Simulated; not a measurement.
Program: an electronic-structure code.

Input file:

```yaml
accuracy: low
crystal:
  lattice:
    - [5.105311, 0.0, 0.0]
    - [2.552655, 4.421329, 0.0]
    - [0.0, 0.0, 22.252703]
  atoms:
    - { symbol: Cu, position: [0.0, 0.0, 0.0449384] }
    - { symbol: Cu, position: [0.5, 0.0, 0.0449384] }
    - { symbol: Cu, position: [0.0, 0.5, 0.0449384] }
    - { symbol: Cu, position: [0.5, 0.5, 0.0449384] }
    - { symbol: Cu, position: [0.1666667, 0.1666667, 0.1386004] }
    - { symbol: Cu, position: [0.6666667, 0.1666667, 0.1386004] }
    - { symbol: Cu, position: [0.1666667, 0.6666667, 0.1386004] }
    - { symbol: Cu, position: [0.6666667, 0.6666667, 0.1386004] }
    - { symbol: Cu, position: [-0.1666667, 0.3333333, 0.2322625] }
    - { symbol: Cu, position: [0.3333333, 0.3333333, 0.2322625] }
    - { symbol: Cu, position: [-0.1666667, 0.8333333, 0.2322625] }
    - { symbol: Cu, position: [0.3333333, 0.8333333, 0.2322625] }
    - { symbol: Cu, position: [0.0, 0.0, 0.3259246] }
    - { symbol: Cu, position: [0.5, 0.0, 0.3259246] }
    - { symbol: Cu, position: [0.0, 0.5, 0.3259246] }
    - { symbol: Cu, position: [0.5, 0.5, 0.3259246] }
    - { symbol: C, position: [0.7824805, 0.4782475, 0.5601775] }
    - { symbol: F, position: [1.0251647, 0.484102, 0.5402748] }
    - { symbol: F, position: [0.5341736, 0.7207356, 0.5402748] }
    - { symbol: F, position: [0.7883607, 0.2299109, 0.5402748] }
    - { symbol: F, position: [0.7824805, 0.4782475, 0.6199455] }
basis:
  ecutwfc: 420.0
kpoints:
  mp_grid: { grid: [3, 3, 1] }
hamiltonian:
  xc: pbe
  pseudopotentials: { kind: paw, paw: { folder: soft_1 } }
scf:
  occupations: { method: fermi_dirac, width: 0.002 }
  lower_state_search: "off"
  max_iter: 60
md:
  timestep: 1
  n_steps: 200
  ensemble: nve
  initial_velocities: zero
  seed: 387270
  initial_site_velocities:
    - { site: 16, velocity: [0.006203, 0.0, -0.017042] }
    - { site: 17, velocity: [0.006203, 0.0, -0.017042] }
    - { site: 18, velocity: [0.006203, 0.0, -0.017042] }
    - { site: 19, velocity: [0.006203, 0.0, -0.017042] }
    - { site: 20, velocity: [0.006203, 0.0, -0.017042] }
  constraints: [{ sites: [0, 1, 2, 3] }]
```

Run as:

```bash
$ dft run input.yaml --threads 4 --pin off --max-ram 10240MiB --backend cpu --events-out ev --progress --plain --runs-dir out
```

Problem. What happens?

Solution. No converged result was reached.

```
[...]
Error: did not converge after 60 iterations: dr2 = 2.03e-7 (threshold 2.10e-8), under the density mixer `msr1`, which `scf.mixing.algorithm: auto` chose by the deck's other keys (type `scf.mixing.algorithm: msr1` to keep it); raise `scf.max_iter`, which need not help a stalled SCF, or adjust the mixing (`scf.mixing`) or, under a smearing, its width (`scf.occupations.width`, in either direction: another width is another result); this run sums exchange and correlation on more points than the …
```

The PBE dynamics run behind this (21 atoms in its input) lasted 46 s of wall time on 4 threads of Intel Xeon 6975P-C (Granite Rapids), with a peak memory of 2.1 GiB. The host was shared with other jobs. The program was a development build.
